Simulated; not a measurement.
(LiOMe)2 ring (C2H6Li2O2). The state is a singlet with charge 0. Geometry r2SCAN-D4/def2-SVP.

Cartesian coordinates in Å:
```
Li -0.432 0.859 0.591
O -0.720 0.396 -1.098
C -1.444 0.795 -2.201
Li 0.433 -0.859 -0.591
O 0.720 -0.396 1.098
C 1.444 -0.795 2.202
H -0.809 1.216 -3.016
H -2.195 1.586 -1.971
H -2.023 -0.035 -2.671
H 0.808 -1.217 3.016
H 2.022 0.035 2.672
H 2.196 -1.585 1.971
```

B3LYP takes the VWN-RPA correlation.

Q: Estimate the orbital energies around the gap (eV) with HF/STO-3G, PBE-D4/def2-TZVP, revPBE-D4/def2-TZVP, B3LYP-D4/6-31G, BHLYP-D4/def2-TZVP.

A: 
| orbital | HF/STO-3G | PBE-D4/def2-TZVP | revPBE-D4/def2-TZVP | B3LYP-D4/6-31G | BHLYP-D4/def2-TZVP |
| --- | --- | --- | --- | --- | --- |
| HOMO−9 | -14.72 | -9.80 | -9.72 | -11.00 | -12.95 |
| HOMO−8 | -14.70 | -9.62 | -9.56 | -10.96 | -12.88 |
| HOMO−7 | -14.64 | -9.58 | -9.53 | -10.91 | -12.83 |
| HOMO−6 | -14.56 | -9.51 | -9.45 | -10.87 | -12.75 |
| HOMO−5 | -13.72 | -9.46 | -9.40 | -10.81 | -12.68 |
| HOMO−4 | -12.64 | -9.06 | -8.98 | -10.11 | -12.11 |
| HOMO−3 | -8.82 | -5.28 | -5.21 | -6.29 | -8.27 |
| HOMO−2 | -8.67 | -5.14 | -5.07 | -6.08 | -8.09 |
| HOMO−1 | -8.33 | -5.07 | -5.01 | -6.07 | -8.06 |
| HOMO | -7.66 | -4.61 | -4.55 | -5.48 | -7.56 |
| LUMO | 3.52 | -0.95 | -0.97 | -0.46 | -0.02 |
| LUMO+1 | 4.59 | -0.33 | -0.40 | 0.06 | 0.45 |
| LUMO+2 | 6.73 | 0.88 | 0.91 | 1.01 | 2.14 |
| LUMO+3 | 7.61 | 1.00 | 1.05 | 1.13 | 2.17 |
| LUMO+4 | 9.82 | 1.64 | 1.63 | 1.49 | 2.75 |
| LUMO+5 | 12.05 | 1.68 | 1.71 | 1.86 | 2.80 |

Timing: 5 timed runs behind this (inputs of 12 atoms) took 0.15 to 1.8 s of wall time each (median 1.4 s), on 4 threads of Arm Neoverse V1. Of these: B3LYP-D4/6-31G single point, 0.9 s; PBE-D4/def2-TZVP single point, 1.4 s; revPBE-D4/def2-TZVP single point, 1.4 s; BHLYP-D4/def2-TZVP single point, 1.8 s. Each time covers all that its run computed. The hosts were shared with other jobs. The program was a development build.
